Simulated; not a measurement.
`O=[CH][GeH3]` + `OC(F)(F)F` → `O=COC(F)(F)F` + GeH₄  (substitution at a C–Ge bond)

Gas-phase electronic energies from the program, PBE0-D4/def2-TZVP geometries. CCSD(T)/CBS is the MP2 limit (def2-TZVPP, def2-QZVPP) plus CCSD(T) − MP2 in def2-TZVPP, frozen cores. DFT in def2-TZVPP. For Ge outer-core shells are correlated without core-valence functions, which leaves a few kJ/mol of doubt a bond. Scalar relativity is left out up to krypton. One conformer a species, not always the lowest.

(1) Is it downhill or uphill in electronic energy at CCSD(T)/CBS, and by how much? (An estimate is asked.)

(2) What do these levels give: revPBE-D4, B97M-V, r2SCAN0, CCSD(T)/def2-SVP, HF/def2-QZVPP, SCS-MP2/def2-QZVPP? (An estimate is asked.)

Largest T1 diagnostic among the species: 0.014.

Answers

(1) Computed: Downhill: ΔE = -0.23 eV.

(2) The program gave: revPBE-D4 -0.29, B97M-V -0.40, r2SCAN0 -0.34, CCSD(T)/def2-SVP -0.48, HF/def2-QZVPP -0.35, SCS-MP2/def2-QZVPP -0.25 eV.

At CCSD(T), def2-SVP lies −0.25 eV from the extrapolated value and def2-TZVPP −0.04 eV. From BLYP to BHLYP (50 % exact exchange), in def2-TZVPP and without D4, ΔE moves by −0.07 eV.

Wall times of runs on species here (5 to 8 atoms): revPBE-D4/def2-TZVPP single point (4 runs), 0.65 to 1.7 s each; PBE0-D4/def2-TZVP vibrational analysis (4 runs), 17 to 87 s each. They ran on 2 to 4 threads of AMD EPYC 9R45 or Intel Xeon Platinum 8259CL (where recorded). Some hosts were shared, so the times are rough. The program was a development build.
